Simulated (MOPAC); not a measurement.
Input for MOPAC: PM3 on BFH4O (SMILES BF.O), a point of a bond scan (R = 2.409 Å).

```
PM3 1SCF PRECISE CHARGE=0 THREADS=1
BFH4O

B     -0.69712148 1     0.24214872 1     0.15347662 1
H     -0.93346097 1     0.39114783 1     1.32104340 1
H     -1.54976694 1    -0.17853158 1    -0.57952617 1
F      0.79723124 1     1.86303089 1    -0.81694916 1
O      0.34632678 1    -1.19622151 1     0.24625223 1
H      1.12413546 1    -0.97129229 1     0.77640151 1
H      0.66293638 1    -1.39759941 1    -0.64584812 1
```

Output:

```
*******************************************************************************
 **                                                                           **
 **                              MOPAC v23.2.5                                **
 **                                                                           **
 *******************************************************************************
 ** MOPAC's Digital Object Identifier: https://doi.org/10.5281/zenodo.6511958 **
 **                                                                           **
 ** Please cite the open-source release paper for use of this MOPAC version:  **
 ** J. E. Moussa and J. J. P. Stewart (2026)                                  **
 ** MOPAC: An open-source semiempirical molecular orbital program             **
 ** J. Open Source Softw., 11(119), 8025, https://doi.org/10.21105/joss.08025 **
 *******************************************************************************

                              PM3 CALCULATION RESULTS

 *******************************************************************************
 *  PM3        - The PM3 Hamiltonian to be used
 *
 *
 *
 *                 CHARGE ON SYSTEM = 0
 *
 *
 *
 *  PRECISE    - TIGHTER CRITERIA TO BE USED
 *  1SCF       - DO 1 SCF AND THEN STOP
 *  THREADS=1  - MULTI-THREADING NOT USED
 *  T=         - A TIME OF 172800.0 SECONDS REQUESTED
 *  DUMP=N     - RESTART FILE WRITTEN EVERY 7200.0 SECONDS REQUESTED
 *******************************************************************************
PM3 1SCF PRECISE CHARGE=0 THREADS=1
 BFH4O

   ATOM   CHEMICAL          X               Y               Z
  NUMBER   SYMBOL      (ANGSTROMS)     (ANGSTROMS)     (ANGSTROMS)

     1       B         -0.69712148  *   0.24214872  *   0.15347662  *
     2       H         -0.93346097  *   0.39114783  *   1.32104340  *
     3       H         -1.54976694  *  -0.17853158  *  -0.57952617  *
     4       F          0.79723124  *   1.86303089  *  -0.81694916  *
     5       O          0.34632678  *  -1.19622151  *   0.24625223  *
     6       H          1.12413546  *  -0.97129229  *   0.77640151  *
     7       H          0.66293638  *  -1.39759941  *  -0.64584812  *



          CARTESIAN COORDINATES

    NO.       ATOM           X           Y           Z

     1         B         -0.6971      0.2421      0.1535
     2         H         -0.9335      0.3911      1.3210
     3         H         -1.5498     -0.1785     -0.5795
     4         F          0.7972      1.8630     -0.8169
     5         O          0.3463     -1.1962      0.2463
     6         H          1.1241     -0.9713      0.7764
     7         H          0.6629     -1.3976     -0.6458

  H: (PM3): J. J. P. STEWART, J. COMP. CHEM. 10, 209 (1989).
  B: (PM3): J. J. P. STEWART, J. MOL. MOD., 10, 155-164 (2004)
  O: (PM3): J. J. P. STEWART, J. COMP. CHEM. 10, 209 (1989).
  F: (PM3): J. J. P. STEWART, J. COMP. CHEM. 10, 209 (1989).

           Empirical Formula: H4 O B F  =     7 atoms



      MOLECULAR POINT GROUP   :   Cs


      RHF CALCULATION, NO. OF DOUBLY OCCUPIED LEVELS = 10


 -------------------------------------------------------------------------------
 PM3 1SCF PRECISE CHARGE=0 THREADS=1
 BFH4O



     1SCF WAS SPECIFIED, SO BFGS WAS NOT USED
     SCF FIELD WAS ACHIEVED


                              PM3 CALCULATION
                                                       MOPAC v23.2.5 Linux




          FINAL HEAT OF FORMATION =         -4.94608 KCAL/MOL =     -20.69441 KJ/MOL


          COSMO AREA              =         93.41 SQUARE ANGSTROMS
          COSMO VOLUME            =         73.85 CUBIC ANGSTROMS

          IONIZATION POTENTIAL    =         10.831701 EV
          HOMO LUMO ENERGIES (EV) =        -10.832 -0.374
          NO. OF FILLED LEVELS    =         10
          MOLECULAR WEIGHT        =         49.8394         POINT GROUP:  Cs

          MOLECULAR DIMENSIONS (Angstroms)

            Atom       Atom       Distance
            O     5    F     4     3.26998
            H     6    H     3     2.99240
            H     7    H     2     2.88684


          SCF CALCULATIONS        =          1





   ATOM   CHEMICAL          X               Y               Z
  NUMBER   SYMBOL      (ANGSTROMS)     (ANGSTROMS)     (ANGSTROMS)

     1       B         -0.69712148  *   0.24214872  *   0.15347662  *
     2       H         -0.93346097  *   0.39114783  *   1.32104340  *
     3       H         -1.54976694  *  -0.17853158  *  -0.57952617  *
     4       F          0.79723124  *   1.86303089  *  -0.81694916  *
     5       O          0.34632678  *  -1.19622151  *   0.24625223  *
     6       H          1.12413546  *  -0.97129229  *   0.77640151  *
     7       H          0.66293638  *  -1.39759941  *  -0.64584812  *

                             CARTESIAN COORDINATES

   1    B       -0.697121480     0.242148720     0.153476620
   2    H       -0.933460970     0.391147830     1.321043400
   3    H       -1.549766940    -0.178531580    -0.579526170
   4    F        0.797231240     1.863030890    -0.816949160
   5    O        0.346326780    -1.196221510     0.246252230
   6    H        1.124135460    -0.971292290     0.776401510
   7    H        0.662936380    -1.397599410    -0.645848120


           Empirical Formula: H4 O B F  =     7 atoms



      MOLECULAR POINT GROUP   :   Cs


                  EIGENVALUES
 -41.01940 -23.33435 -21.07848 -18.20588 -16.27681 -15.39483 -13.99550 -11.49947
 -11.44114 -10.83170  -0.37356   0.07765   1.73460   2.08886   2.81001   3.40691


              NET ATOMIC CHARGES AND DIPOLE CONTRIBUTIONS

  ATOM NO.   TYPE          CHARGE      No. of ELECS.   s-Pop       p-Pop
    1          B          -0.019543        3.0195     1.16836     1.85119
    2          H           0.088627        0.9114     0.91137
    3          H           0.088627        0.9114     0.91137
    4          F          -0.534222        7.5342     1.94351     5.59071
    5          O          -0.116258        6.1163     1.69871     4.41754
    6          H           0.246385        0.7536     0.75362
    7          H           0.246385        0.7536     0.75362
 DIPOLE           X         Y         Z       TOTAL
 POINT-CHG.    -1.116    -6.848     2.415     7.347
 HYBRID         1.198     0.026    -0.396     1.262
 SUM            0.082    -6.822     2.018     7.115


          ATOMIC ORBITAL ELECTRON POPULATIONS

     Atom    s        px        py        pz
    1  B   1.16836   0.53737   0.40992   0.90389
    2  H   0.91137
    3  H   0.91137
    4  F   1.94351   1.84321   1.81355   1.93395
    5  O   1.69871   1.40390   1.70236   1.31128
    6  H   0.75362
    7  H   0.75362

 **********************
 *                    *
 * JOB ENDED NORMALLY *
 *                    *
 **********************




 == MOPAC DONE ==
```

The run finished.

Cost: very roughly 0.020 core-seconds.
